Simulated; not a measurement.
An elementary step

Start structure (C$_{2}$H$_{7}$InO, closed shell), relaxed at PBE0-D4/def2-TZVP:

```csv
atom,x (Å),y (Å),z (Å)
In1,-1.1116,-2.2932,-0.6388
O2,0.3129,-1.0880,-1.3813
C3,1.4834,-0.3566,-1.2570
H4,-0.8516,0.7801,0.3693
C5,-1.2329,0.8300,1.3894
H6,1.4314,0.3774,-0.4381
H7,1.6919,0.2025,-2.1797
H8,2.3548,-0.9987,-1.0624
H9,-1.1585,1.8535,1.7558
H10,-2.2773,0.5170,1.4111
H11,-0.6425,0.1758,2.0318
```

The step: CH₃InO ([CH3][O][In]) + CH₄ → CH₃In ([CH3][In]) + CH₄O ([CH3][OH]); bonds formed: In1–C5, O2–H4; bonds broken: In1–O2, H4–C5. Basis: def2-TZVPP and def2-QZVPP; cores frozen in the correlated methods. Filled d shells of the heavier atoms are correlated. Core potentials replace the inner electrons of the atoms past krypton. The def2 sets are not built for correlating such inner shells, so the correlated values are less sure here. Extrapolation: Hartree–Fock as exp(−7.88 √X), correlation as X^−2.97. Energies below are by CCSD(T) at an estimated basis limit (MP2 extrapolated from triple and quadruple zeta, plus CCSD(T) − MP2 in triple zeta).

(1) What are the electronic barrier and the energy of the step, from the start structure to the end structure? (To be estimated.)

No T1 diagnostic of these runs exceeds 0.017.

Results:

(1) The calculation gives: Barrier 147.7 kJ/mol; step energy 95.6 kJ/mol (uphill); reverse barrier, their difference, 52.1 kJ/mol. Barrier and step energy count from the start structure, the reverse barrier from the end structure.

The saddle point: One imaginary mode of 1158i cm⁻¹.
| pair | start (Å) | saddle (Å) | end (Å) |
| --- | --- | --- | --- |
| In1–C5 | 3.73 | 2.52 | 2.26 |
| O2–H4 | 2.81 | 1.17 | 0.96 |
| In1–O2 | 2.01 | 2.30 | 2.59 |
| H4–C5 | 1.09 | 1.46 | 2.69 |

Zero-point energy (harmonic, PBE0-D4): ZPE is 224.5 kJ/mol at the start and 215.3 kJ/mol at the saddle, so the barrier goes from 147.7 to 138.6 kJ/mol.

Labels in which every atom is bracketed show which atoms are joined, not bond orders.

For scale, one of the runs: CCSD(T)/def2-TZVPP, 241 basis functions, launched by `dft run in.yaml --threads 8 --pin off --events-out ev --progress --plain --max-ram 19148MiB`. Hardware: 8 CPU threads of an Arm Neoverse V1, shared host. Wall time 100 s; peak host memory 5.2 GiB.
